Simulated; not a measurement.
Ionisation ladder of antimony, from Sb I to Sb XXII. Each ion is in the ground configuration listed by NIST, and IE = E(next ion) - E(this ion). Method: scalar-relativistic Kohn-Sham, r2SCAN, spin-polarised, spherical densities, finite nucleus; open shells are filled with parallel spins first (spin-orbit coupling, left out, can overturn this in heavy ions); meta-GGA in the generalised Kohn-Sham scheme; Fermi nuclear charge, rms radius 4.6802 fm; computed with a radial shooting solver on a logarithmic mesh with Libxc functionals.

Sb I: configuration [Kr] 4d10 5s2 5p3; IE, Delta-SCF (eV) 9.315; -e(HOMO) (eV) 5.827; HOMO 5p up; IE, NIST (eV) 8.608; kind exp.; error (eV) +0.707
Sb II: configuration [Kr] 4d10 5s2 5p2; IE, Delta-SCF (eV) 16.761; -e(HOMO) (eV) 12.940; HOMO 5p up; IE, NIST (eV) 16.63; kind exp.; error (eV) +0.135
Sb III: configuration [Kr] 4d10 5s2 5p1; IE, Delta-SCF (eV) 24.591; -e(HOMO) (eV) 20.658; HOMO 5p up; IE, NIST (eV) 25.324; kind exp.; error (eV) -0.732
Sb IV: configuration [Kr] 4d10 5s2; IE, Delta-SCF (eV) 43.502; -e(HOMO) (eV) 39.038; HOMO 5s; IE, NIST (eV) 43.80; kind exp.; error (eV) -0.302
Sb V: configuration [Kr] 4d10 5s1; IE, Delta-SCF (eV) 55.155; -e(HOMO) (eV) 50.496; HOMO 5s up; IE, NIST (eV) 55.0; kind semi-emp.; error (eV) +0.155
Sb VI: configuration [Kr] 4d10; IE, Delta-SCF (eV) 100.14; -e(HOMO) (eV) 90.349; HOMO 4d; IE, NIST (eV) 99.51; kind exp.; error (eV) +0.6
Sb VII: configuration [Kr] 4d9; IE, Delta-SCF (eV) 120.31; -e(HOMO) (eV) 110.12; HOMO 4d down; IE, NIST (eV) 117; kind theory; error (eV) +3.3
Sb VIII: configuration [Kr] 4d8; IE, Delta-SCF (eV) 141.22; -e(HOMO) (eV) 130.68; HOMO 4d down; IE, NIST (eV) 139; kind theory; error (eV) +2.2
Sb IX: configuration [Kr] 4d7; IE, Delta-SCF (eV) 162.76; -e(HOMO) (eV) 151.93; HOMO 4d down; IE, NIST (eV) 162; kind theory; error (eV) +0.8
Sb X: configuration [Kr] 4d6; IE, Delta-SCF (eV) 184.80; -e(HOMO) (eV) 173.75; HOMO 4d down; IE, NIST (eV) 185; kind theory; error (eV) -0.2
Sb XI: configuration [Kr] 4d5; IE, Delta-SCF (eV) 216.79; -e(HOMO) (eV) 204.83; HOMO 4d up; IE, NIST (eV) 214; kind theory; error (eV) +2.8
Sb XII: configuration [Kr] 4d4; IE, Delta-SCF (eV) 241.21; -e(HOMO) (eV) 228.96; HOMO 4d up; IE, NIST (eV) 238; kind theory; error (eV) +3.2
Sb XIII: configuration [Kr] 4d3; IE, Delta-SCF (eV) 266.18; -e(HOMO) (eV) 253.67; HOMO 4d up; IE, NIST (eV) 265; kind theory; error (eV) +1.2
Sb XIV: configuration [Kr] 4d2; IE, Delta-SCF (eV) 291.63; -e(HOMO) (eV) 278.89; HOMO 4d up; IE, NIST (eV) 292; kind theory; error (eV) -0.4
Sb XV: configuration [Kr] 4d1; IE, Delta-SCF (eV) 317.48; -e(HOMO) (eV) 304.57; HOMO 4d up; IE, NIST (eV) 317; kind theory; error (eV) +0.5
Sb XVI: configuration [Kr]; IE, Delta-SCF (eV) 424.91; -e(HOMO) (eV) 411.11; HOMO 4p; IE, NIST (eV) 420; kind theory; error (eV) +4.9
Sb XVII: configuration [Ar] 3d10 4s2 4p5; IE, Delta-SCF (eV) 452.67; -e(HOMO) (eV) 438.98; HOMO 4p down; IE, NIST (eV) 447; kind theory; error (eV) +5.7
Sb XVIII: configuration [Ar] 3d10 4s2 4p4; IE, Delta-SCF (eV) 479.87; -e(HOMO) (eV) 466.56; HOMO 4p down; IE, NIST (eV) 479; kind theory; error (eV) +0.9
Sb XIX: configuration [Ar] 3d10 4s2 4p3; IE, Delta-SCF (eV) 519.12; -e(HOMO) (eV) 504.58; HOMO 4p up; IE, NIST (eV) 510; kind theory; error (eV) +9.1
Sb XX: configuration [Ar] 3d10 4s2 4p2; IE, Delta-SCF (eV) 548.38; -e(HOMO) (eV) 533.97; HOMO 4p up; IE, NIST (eV) 552; kind theory; error (eV) -3.6
Sb XXI: configuration [Ar] 3d10 4s2 4p1; IE, Delta-SCF (eV) 576.99; -e(HOMO) (eV) 563.00; HOMO 4p up; IE, NIST (eV) 584; kind theory; error (eV) -7.0
Sb XXII: configuration [Ar] 3d10 4s2; IE, Delta-SCF (eV) 659.95; -e(HOMO) (eV) 647.42; HOMO 4s; IE, NIST (eV) 657; kind theory; error (eV) +3.0

Reference values: NIST Atomic Spectra Database (exp. = measured, semi-emp. = semi-empirical, theory = theoretical value adopted there). Errors are taken from the NIST values before rounding. The ionisation energy per charge of the ion left behind rises most, in proportion, at Sb VI ([Kr] 4d10), from 11.031 to 16.691 eV. Against the entries that are not theoretical the mean signed error is +1.1 % and the largest +8.2 %. Open shells are spherical and high-spin; term and fine-structure splittings are not resolved. Spin-orbit splitting is averaged out at the scalar-relativistic level.

Time and hardware: 23 timed runs behind this took 0.12 to 3 s of wall time each (median 0.15 s), on one thread (processor not recorded).
